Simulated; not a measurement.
Values are calculated unless marked as measured or tabulated.
All-electron atom: Sm XXIII in [Ar] 3d10 4s2 4p5.75 4d4 5p0.25 (fractional occupations, a model configuration). Code: a radial shooting solver on a logarithmic mesh with Libxc functionals. Model: scalar-relativistic Kohn-Sham, BP86, spin-unpolarised, spherical densities, finite nucleus; Fermi nuclear charge, rms radius 5.0819 fm.

Local quantities along the radius. ELF = 1/(1 + alpha^2) is the electron localisation function; alpha = (tau - tau_W)/tau_unif compares the Pauli kinetic energy density with that of the uniform gas; s = |grad rho|/(2 (3 pi^2)^(1/3) rho^(4/3)) is the reduced gradient; 4 pi r^2 rho is in e/bohr. tau is taken from the large components.

r (bohr)     ELF    alpha       s  4 pi r^2 rho
0.0008095  0.999  0.02397  0.9315         2.544
0.001054   0.999  0.02410  0.8097         3.953
0.001373   0.999  0.02474  0.7168         6.085
0.001773   0.999  0.02599  0.6494         9.139
0.002309   0.999  0.02819  0.5995         13.69
0.003006   0.999  0.03173  0.5664         20.09
0.003914   0.999  0.03736  0.5482         28.73
0.005097   0.998  0.04652  0.5440         39.71
0.006637   0.996  0.06205  0.5540         52.54
0.008573   0.992  0.08896  0.5780         65.33
0.01116    0.980   0.1426  0.6182         76.36
0.01454    0.939   0.2558  0.6714         82.09
0.01893    0.797   0.5048  0.7182         80.87
0.02465    0.509   0.9820  0.6967         75.25
0.03209    0.330    1.424  0.5268         73.05
0.04146    0.409    1.202  0.3274         81.70
0.05398    0.645   0.7412  0.2897         99.26
0.07029    0.749   0.5793  0.3865         108.8
0.09153    0.607   0.8050  0.4994         97.26
0.1192     0.342    1.386  0.4234         80.56
0.1552     0.457    1.090  0.2191         84.85
0.2005     0.727   0.6121  0.2977         94.06
0.261      0.707   0.6430  0.5515         72.44
0.3399     0.268    1.653  0.6732         38.57
0.4426     0.378    1.282  0.2753         30.89
0.5763     0.775   0.5388  0.4901         28.77
0.7444     0.655   0.7251   1.074         14.16
0.9694     0.128    2.608   2.315         3.141
1.262      0.009    10.21   4.304        0.4500
1.644      0.003    17.11   10.02       0.05114
2.14       0.000    77.58   39.74      0.002016

On this mesh the ELF has minima near r = 0.032, 0.14, 0.39 bohr, which separate the shells, and maxima near 0.070 (0.75), 0.23 (0.76), 0.58 (0.78).

Time and hardware: the run behind this took 0.14 s on one thread of Arm Neoverse N1. The host was shared, so the time is rough.
